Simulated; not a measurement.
A van 't Hoff estimate for C4H9Cl + BF2 ⇌ C4H9 + BClF2

Gas-phase species: C4H9Cl (2-chlorobutane) `CCC(C)Cl`, singlet; BF2 `F[B]F`, doublet; C4H9 (2-butyl radical) `C[CH]CC`, doublet; BClF2 `FB(F)Cl`, singlet. A radical takes Cl: the energy is the difference in strength between the C–Cl bond broken and the B–Cl bond made.

The electronic reaction energy at CCSD(T)/CBS estimate is -144.8 kJ/mol. Shapes: PBE0-D4/def2-TZVP. Flexible molecules stand in one conformer, not always the lowest. Programs: an electronic-structure code. Enthalpy and entropy come from rigid-rotor, harmonic-oscillator sums on unscaled PBE0-D4/def2-TZVP wavenumbers, ideal gases at 1 bar; R ln 2 is added for the mirror twin of the chiral shape of C4H9Cl, C4H9. Symmetry numbers: C4H9Cl 1, BF2 2, C4H9 1, BClF2 2. R = 8.3145 J/(mol K).

```
T (K)  ΔH (kJ/mol)  ΔS (J/(mol K))
  700       -149.1           +26.5
 1000       -148.3           +27.5
 1300            ?               ?
```

Work out ln K at 700 and 1000 K, and from these estimate it at 1300 K.


1. 700 K: ΔG = -149.1 − 700 × (+26.5)/1000 = -167.7 kJ/mol; ln K = −ΔG/RT = +28.81.
2. 1000 K: ΔG = -148.3 − 1000 × (+27.5)/1000 = -175.8 kJ/mol; ln K = −ΔG/RT = +21.14.
3. Slope against 1000/T: (+21.14 − (+28.81))/(1.0000 − 1.4286) = +17.90, that is −ΔH/R with ΔH near -149 kJ/mol.
4. 1300 K: ln K = +28.81 + (+17.90) × (0.7692 − 1.4286) = +17.01.

The full sums give ΔH = -147.7 kJ/mol, ΔS = +28.0 J/(mol K), ΔG = -184.1 kJ/mol and ln K = +17.03 at 1300 K, so the line is off by -0.02 in ln K; without rounding the miss is -0.02, from the change of ΔH with temperature. The products are favoured over this whole range. An error of 10 kJ/mol in the energy moves ln K by 0.9 at 1300 K. Soft modes are treated as harmonic, which can err either way at these temperatures; the lowest are those of C4H9Cl (118 cm⁻¹), C4H9 (63 cm⁻¹). Other conformers aren't counted. Other reactions of these species are left aside. Open shells run unrestricted. The CBS estimate extrapolates MP2 from def2-TZVPP and def2-QZVPP and adds CCSD(T) − MP2 in the triple-zeta set, cores frozen.

Wall-clock times: CCSD(T)/def2-QZVPP single point (3 atoms), 26 s on 2 threads; MP2/def2-QZVPP single point (3 runs, 4 to 14 atoms), 4.9 to 34 s each on 2 to 4 threads; PBE0-D4/def2-TZVP vibrational analysis (4 runs, 3 to 14 atoms), 7 s to 3.1 min each on 2 to 4 threads; CCSD(T)/def2-TZVPP single point (4 runs, 3 to 14 atoms), 5.5 s to 24 min each on 2 to 4 threads. They ran on Arm Neoverse V1 or Arm Neoverse V2 (where recorded). Launch command of the longest: `dft run in.yaml --threads 4 --pin off --events-out ev --progress --plain --max-ram 10444MiB`. This isn't a like-for-like benchmark. Some hosts were shared, so the times are rough. The program was a development build.
